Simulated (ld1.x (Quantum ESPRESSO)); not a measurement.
Configuration tests for Hf (TM)

ld1.x (Quantum ESPRESSO) 7.5 input, shortened:

```
&input
   title='Hf', zed=72., rel=2, dft='PW91', iswitch=3,
   config='[Xe] 4f14 5d2 6s2 6p0', rel_dist='average'
 /
 &inputp
   pseudotype=2, tm=.true., lloc=0,
   nlcc=.true., new_core_ps=.true., rcore=1.40
 /
3
5P  2  1   6.00   0.00  1.95  1.95  0.0
5D  3  2   2.00   0.00  2.30  2.30  0.0
5S  1  0   2.00   0.00  1.85  1.85  0.0
 &test
   configts(1)='5s2 5p6 5d2 6s2 6p0'
 /
```

Open shells are filled in proportion to 2j + 1 (rel_dist='average').

Occupied shells without a wave of their own: 6s. They enter only through the test configuration that unscreens the potential, and ld1.x also counts them in the model core charge.

Energies are relative to the spin-unpolarised reference configuration 5s2 5p6 5d2 6s2 6p0; without spin polarisation the order of configurations can differ from experiment. The frozen-core shift is the all-electron ΔE with the core orbitals held at their reference shape minus the fully relaxed ΔE.

ld1.x takes every shell without a wave as core, so the model core holds the 6s electrons as well and exchange and correlation see them twice. This cancels in the reference configuration, but the file is broken for other ones, and its errors say nothing about a proper core correction.

| valence configuration | charge | ΔE all-electron (eV) | error AE − PS (meV) | frozen-core shift (meV) |
| --- | --- | --- | --- | --- |
| 5s2 5p6 5d2 6s1 6p0 | +1 | 8.034 | -2220 | +0.8 |
| 5s2 5p6 5d2 6s0 6p0 | +2 | 22.257 | -5828 | +6.1 |
| 5s2 5p6 5d1 6s0 6p0 | +3 | 44.109 | -8101 | +67 |
| 5s2 5p6 5d2 6s1 6p1 | 0 | 3.821 | -1663 | +0.4 |
| 5s2 5p6 5d2 6s1.5 6p0 | +0.5 | 3.281 | -962 | +0.2 |
| 5s2 5p6 5d0 6s0 6p0 | +4 | 77.049 | -10749 | +260 |
| 5s2 5p6 5d3 6s1 6p0 | 0 | 2.586 | -1556 | +3.4 |

Levels in the configuration 5s2 5p6 5d2 6s1 6p0:

```csv
level,all-electron (eV),pseudo (eV)
5s j=1/2,-73.860,-75.266
5p j=1/2,-48.151,-49.434
5p j=3/2,-40.374,-41.591
5d j=3/2,-9.584,-10.505
5d j=5/2,-9.071,-9.973
6s j=1/2,-11.031,-13.876
```

These tests converged, but a pseudo level misses the all-electron one widely, so the file describes the atom poorly there or has found another state: 5s2 5p6 5d2 6s1 6p0: 6s by 2.8 eV; 5s2 5p6 5d2 6s0 6p0: 5d by 2.1 eV; 5s2 5p6 5d1 6s0 6p0: 5d by 2.5 eV (a node warning on the way); 5s2 5p6 5d2 6s1 6p1: 6s by 2.1 eV; 5s2 5p6 5d2 6s1.5 6p0: 6s by 2.2 eV; 5s2 5p6 5d0 6s0 6p0: empty 6s by 7.0 eV; 5s2 5p6 5d3 6s1 6p0: 6s by 1.9 eV.

The potential misses its own reference levels by up to 1.7 eV, so it is not fit for use.

Timing: the run behind this took 6 s (wall time) on one thread (processor not recorded).
